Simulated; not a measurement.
The numbers below are computed, except where a source is named.
Rn, configuration [Rn] (the NIST ground configuration). Level of theory: scalar-relativistic Kohn-Sham, PBE, spin-polarised, spherical densities, point nucleus (a radial shooting solver on a logarithmic mesh with Libxc functionals).

Local quantities along the radius. ELF = 1/(1 + alpha^2) is the electron localisation function; alpha = (tau - tau_W)/tau_unif compares the Pauli kinetic energy density with that of the uniform gas (summed over spins). tau is taken from the large components.

```
   r/bohr * ELF (the largest magnitude, 1, reaches the edge; | marks zero)
0.0006781 |                                                      *
0.0007894 |                                                      *
 0.000919 |                                                      *
  0.00107 |                                                      *
 0.001246 |                                                      *
  0.00145 |                                                      *
 0.001688 |                                                      *
 0.001965 |                                                      *
 0.002288 |                                                      *
 0.002663 |                                                      *
 0.003076 |                                                      *
 0.003581 |                                                      *
 0.004168 |                                                      *
 0.004853 |                                                      *
 0.005649 |                                                      *
 0.006577 |                                                     *
 0.007656 |                                                    *
 0.008913 |                                                   *
  0.01038 |                                                *
  0.01208 |                                           *
  0.01406 |                                  *
  0.01637 |                         *
  0.01906 |                   *
  0.02219 |                 *
  0.02583 |                     *
  0.03007 |                           *
  0.03501 |                                   *
  0.04075 |                                       *
  0.04744 |                                        *
  0.05523 |                                    *
   0.0643 |                            *
  0.07426 |                    *
  0.08645 |                   *
   0.1006 |                         *
   0.1172 |                                  *
   0.1364 |                                      *
   0.1588 |                                   *
   0.1848 |                         *
   0.2152 |                *
   0.2505 |                   *
   0.2916 |                               *
   0.3395 |                                      *
   0.3953 |                                     *
   0.4601 |                              *
   0.5357 |                   *
   0.6236 |                 *
    0.726 |                          *
   0.8452 |                                   *
   0.9839 |                                  *
    1.145 |                            *
    1.333 |                    *
    1.552 |                   *
    1.793 |                         *
    2.087 |                                   *
     2.43 |                                        *
    2.829 |                                       *
    3.293 |                                   *
    3.834 |                          *
    4.463 |              *
    5.195 |     *
    6.048 | *
    7.041 *
    8.197 *
```

On this mesh the ELF has minima near r = 0.022, 0.086, 0.22, 0.62, 1.6 bohr, which separate the shells, and maxima near 0.047 (0.74), 0.14 (0.71), 0.34 (0.71), 0.85 (0.65), 2.4 (0.74).

Self-consistent cycle (total energy in hartree, residual of the potential): 1: -23553.37419, 9e+00; 2: -23556.57536, 5e+00; 3: -23556.75667, 9e-01; 4: -23556.58370, 8e-02; 5: -23556.59471, 7e-02; 6: -23556.59735, 1e-02; 7: -23556.59743, 2e-03; 8: -23556.59743, 2e-04; 9: -23556.59744, 7e-05; 10: -23556.59743, 2e-05; 11: -23556.59743, 6e-07; 12: -23556.59743, 2e-08; 13: -23556.59743, 5e-09.

Cost: the run behind this took 0.43 s of wall time on one thread (processor not recorded).
